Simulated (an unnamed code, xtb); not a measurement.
# Isomers of C3H10Si2 in order of energy

8 gas-phase structures of C3H10Si2, from a drawn sample of its isomers (lower ones may exist). Each was relaxed with GFN2-xTB; where two conformers were screened, the lower at r2SCAN-D4/def2-SVP is listed:

A. `[SiH3]/C=C\C[SiH3]`, a singlet
B. `C1C[SiH2][SiH2]C1`, a singlet
C. `[SiH3]/C=C/C[SiH3]`, a singlet
D. `[SiH3]C1C[SiH2]C1`, a singlet
E. `C1C[SiH2]C[SiH2]1`, a singlet
F. `[SiH3][C@H]1C[C@@H]1[SiH3]`, a singlet
G. `C=CC([SiH3])[SiH3]`, a singlet
H. `[SiH3][C@@H]1C[C@@H]1[SiH3]`, a singlet

Estimate their order in r2SCAN-D4/def2-SVP energy at these geometries, lowest first.

Calculated order at r2SCAN-D4/def2-SVP: E (0.000), B (0.385), D (1.354), C (1.422), G (1.451), A (1.456), F (1.573), H (1.645) eV. Less than 1 kcal/mol parts C and G; G and A, so the order within those pairs means little.

Energies above the lowest of each column, in eV; the last columns are at PBE0-D3(BJ)/def2-SVP geometries and were run for some of them only (a dash: not run or not comparable):

| structure | GFN2-xTB | HF/STO-3G | r2SCAN-D4/def2-SVP | PBE0-D3(BJ)/def2-SVP | CCSD(T)/def2-SVP + ΔMP2/def2-TZVPP |
| --- | --- | --- | --- | --- | --- |
| E | 0.000 | 0.000 | 0.000 | 0.000 | 0.000 |
| B | 0.017 | 0.361 | 0.385 | 0.326 | 0.490 |
| D | 0.364 | 1.535 | 1.354 | – | – |
| C | 0.440 | 2.418 | 1.422 | – | – |
| G | 0.540 | 2.608 | 1.451 | – | – |
| A | 0.440 | 2.489 | 1.456 | – | – |
| F | 0.248 | 2.235 | 1.573 | – | – |
| H | 0.312 | 2.321 | 1.645 | – | – |

Every level run on E puts it lowest or level with the lowest. Some further structures that were screened fall inside this span and aren't listed. Flexible structures stand in one conformer each, not always the lowest. Frequencies (GFN2-xTB) were run for B, E alone. The ΔMP2 step shifts differences by up to 0.160 eV, which makes them less sure. ΔMP2 is the change of the MP2 energy from the smaller to the larger basis.

Over these structures GFN2-xTB departs from r2SCAN-D4/def2-SVP by 0.341 eV on average once a common shift is removed. The r2SCAN-D4/def2-SVP energy: about 1.3 s on a shared host (unnamed code).

Hardware for the timed runs behind this: 2 threads of AMD EPYC 9R45 (Zen 5). The machines were shared with other jobs. The unnamed code was a development build.
